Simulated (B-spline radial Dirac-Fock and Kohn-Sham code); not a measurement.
How the levels of actinium move as electrons are removed

Model: ΔSCF Dirac-Fock with Breit, self-energy and vacuum polarisation, finite nucleus, configuration average. Program: a radial B-spline solver. Each ion is free and in its tabulated ground configuration. Correlation and solid-state effects are left out.

Reference: Ac⁵⁺, [Xe] 4f14 5d10 6s2 6p4, with M1 5068.8 eV, M2 4722.2 eV, N2 1180.3 eV, N4 740.0 eV, O5 135.9 eV, Kα1 (K-L3) 90881.8 eV, Kβ1 (K-M3) 102829.8 eV, Lα1 (L3-M5) 12649.3 eV. Shifts from it, in eV (a dash: the subshell is empty, belongs to an open shell averaged over j, or its hole state is left out as unreliable):

```csv
ion,configuration,M1,M2,N2,N4,O5,Kα1,Kβ1,Lα1
Ac⁶⁺,[Xe] 4f14 5d10 6s2 6p3,+15.4,+15.3,+15.1,+15.2,+14.5,+0.25,+0.40,+0.13
Ac⁷⁺,[Xe] 4f14 5d10 6s2 6p2,+31.4,+31.3,+31.0,+31.1,+29.6,+0.53,+0.87,+0.27
Ac⁸⁺,[Xe] 4f14 5d10 6s2 6p1,+48.0,+48.0,+47.4,+47.5,+45.1,+0.84,+1.39,+0.44
Ac⁹⁺,[Xe] 4f14 5d10 6s2,+65.2,+65.2,+64.4,+64.5,+61.1,+1.19,+1.98,+0.63
Ac¹⁰⁺,[Xe] 4f14 5d10 6s1,+84.5,+84.6,+83.6,+83.7,+78.9,+1.47,+2.48,+0.82
Ac¹¹⁺,[Xe] 4f14 5d10,+104.4,+104.6,+103.3,+103.4,+97.0,+1.99,+3.25,+1.02
```

Over this range M1 (3s) moves by +104.4 eV and Kα1 by +2.0 eV: a line is a difference of two levels that shift in the same direction.

Values without a named source are computed, but for edge energies of neutral atoms, which are taken from tables.
